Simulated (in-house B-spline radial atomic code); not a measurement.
**RPA and G0W0 on HSE06: Lv⁴⁺**

Configuration [Rn] 5f14 6d10 7s2, mean-field start HSE06. Computed with an all-electron radial atomic-structure program (B-spline basis): all electrons, scalar-relativistic (spin-free one-electron X2C), finite nucleus, each spin shell either full or empty, empty states to l = 9 with an (l + 1/2)⁻⁴ tail; G0W0 by contour deformation at full frequency.

The configuration is carried over from the isoelectronic series.

Without the two-electron picture change, the correlation of inner shells comes somewhat too large for so heavy an element.

Command:
```bash
python run_gw.py task.json out
```
Settings (radii: box in bohr, nucleus in fm):
```
Z                        116
electrons                112
configuration            [Rn] 5f14 6d10 7s2
hamiltonian              x2c
method                   hse06
lmax                     9
rms_radius               6.12259
spin_polarised           False
box_radius               11.96
intervals                66
ion_configuration        [Rn] 5f14 6d10 7s1
```

Cost of the run: 15 s on 1 thread of AMD EPYC 9R45 96-Core Processor, on a shared host.

Energies (hartree):

```
                                     term         value
                         mean-field total  -51791.08096
Hartree-Fock functional on these orbitals  -51774.25834
                      direct second order       -12.496
                    second-order exchange        2.9864
                         SOSEX correction        2.8417
```

Problem. What is the RPA correlation energy, and what remains with SOSEX?

Solution. RPA gives -11.091 hartree (-2.69 eV per electron); RPA + SOSEX gives -8.2492, and the second-order doubles -9.5096 hartree (no singles). RPA lacks exchange-type terms and so overcorrelates at short range.

Quasi-particle levels (eV):

| level | occupied | mean field | Σx - vxc | Σc | QP weight | G0W0 |
| --- | --- | --- | --- | --- | --- | --- |
| 7s | yes | -57.60 | -3.38 | ? | ? | ? |
| 6d | yes | -65.07 | -5.82 | -0.50 | 0.952 | -71.40 |
| 5f | yes | -167.28 | -13.77 | 5.13 | 0.878 | -175.93 |
| 7p | no | -36.21 | 4.58 | -1.41 | 0.973 | -33.04 |

G0W0 = mean field + (Σx - vxc) + Σc, with Σc (partial-wave tail included) taken at the quasi-particle energy. Only the outer levels were computed. Levels of low weight are left out.

Problem. Where does G0W0 put 7s?

Solution. At -63.00 eV, with Σc = -2.02 eV and a quasi-particle weight of 0.965.

Problem. What does it cost to remove one electron (to [Rn] 5f14 6d10 7s1) by differences of total energies, each species on its own start (correlation terms add to the Hartree-Fock functional)?

Solution. HSE06 62.13 eV, Hartree-Fock functional 60.44 eV, + RPA 62.84 eV, + RPA + SOSEX 62.38 eV, + second order 63.96 eV.
